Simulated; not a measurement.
All-electron atom: Pu73+ in [Ar] 3d3 (the NIST ground configuration).

Calculated with a radial shooting solver on a logarithmic mesh with Libxc functionals: Dirac Kohn-Sham, BLYP, spin-unpolarised, spherical densities, finite nucleus; open shells fill j = l - 1/2 first; Fermi nuclear charge, rms radius 5.8948 fm.

Energy parts (eV):
| part | energy |
|---|---|
| total | -640747.10 |
| kinetic | 825736.65 |
| electron-nucleus | -1527723.35 |
| Hartree | 68750.99 |
| exchange-correlation | -7511.38 |

Orbitals (lengths in bohr, moments of r in powers of bohr):
orbital	occ.	eigenvalue (eV)	<1/r>	small-component weight
1s1/2	2	-127859.8	127.3	1.34e-01
2s1/2	2	-28777.55	32.55	3.20e-02
2p1/2	2	-28051.77	32.50	3.21e-02
2p3/2	4	-23739.65	23.52	2.70e-02
3s1/2	2	-11049.53	12.45	1.21e-02
3p1/2	2	-10757.34	12.36	1.20e-02
3p3/2	4	-9638.876	9.932	1.06e-02
3d3/2	3	-9235.850	9.788	1.04e-02
3d5/2	0	-8999.492	9.309	1.01e-02

The highest occupied level is 3d3/2 at -9235.9 eV. The electron density at the nucleus is 7.193e+06 e/bohr^3.

The calculation behind this took 0.07 s (wall time) on one thread (processor not recorded).
